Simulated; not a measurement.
Species: Fm. Configuration: [Rn] 5f12 7s2.

Method: Dirac Kohn-Sham, PBEsol, spin-unpolarised, spherical densities, finite nucleus; open shells are shared between the two j in proportion to 2j + 1; Fermi nuclear charge, rms radius 5.89 fm (estimated from 0.836 A^(1/3) + 0.57 fm); computed with a radial shooting solver on a logarithmic mesh with Libxc functionals.

Energy parts (eV):
part                       energy
total                  -948943.10
kinetic                1221086.49
electron-nucleus      -2504922.69
Hartree                 349932.56
exchange-correlation    -15039.45

Orbitals (lengths in bohr, moments of r in powers of bohr; <r^-3> diverges for s and p1/2):
orbital,occ.,eigenvalue (eV),<r^-3>,<r^2>
1s1/2,2,-142093.0,-,0.0002053
2s1/2,2,-27417.72,-,0.002979
2p1/2,2,-26560.35,-,0.002005
2p3/2,4,-20717.18,48040,0.003160
3s1/2,2,-7098.538,-,0.01935
3p1/2,2,-6696.344,-,0.01719
3p3/2,4,-5320.954,12370,0.02321
3d3/2,4,-4685.803,2220,0.01723
3d5/2,6,-4421.415,1619,0.01880
4s1/2,2,-1890.952,-,0.08823
4p1/2,2,-1703.003,-,0.08693
4p3/2,4,-1329.555,3417,0.1126
4d3/2,4,-1032.135,586.5,0.1096
4d5/2,6,-965.8174,414.8,0.1174
4f5/2,6,-573.7392,107.6,0.1062
4f7/2,8,-555.3178,99.49,0.1098
5s1/2,2,-433.3829,-,0.3603
5p1/2,2,-355.4858,-,0.3835
5p3/2,4,-258.5662,880.7,0.4979
5d3/2,4,-144.4044,129.5,0.6023
5d5/2,6,-130.0777,89.72,0.6497
5f5/2,5.14286,-5.9906,12.13,1.525
5f7/2,6.85714,-4.0330,10.72,1.699
6s1/2,2,-59.5169,-,1.766
6p1/2,2,-36.4169,-,2.220
6p3/2,4,-21.7866,120.7,3.267
6d3/2,0,-0.8020,4.016,18.21
6d5/2,0,-0.4180,2.102,25.83
7s1/2,2,-4.0856,-,16.75
7p1/2,0,-1.2829,-,33.37

The highest occupied level is 5f7/2 at -4.033 eV. The density falls to 0.001 e/bohr^3 at r = 5.01 bohr. For comparison, the ionisation energy in NIST's Atomic Spectra Database is 6.5 eV (semi-empirical). In exact Kohn-Sham theory the highest level is minus the ionisation energy, but local and semilocal functionals leave it too shallow, through self-interaction and a potential that decays too fast; potentials with the right tail come closer. The electron density at the nucleus is 1.216e+07 e/bohr^3. Summed over all electrons, <r^2> = 87.65 bohr^2, which gives a Langevin (diamagnetic) susceptibility term of -69.4 x 10^-6 cm^3/mol.

Beside tabulated values, note that spin-unpolarised runs miss the spin-polarisation part of the exchange energy of open shells.

Timing: the calculation behind this needed 0.18 s on one thread (processor not recorded).
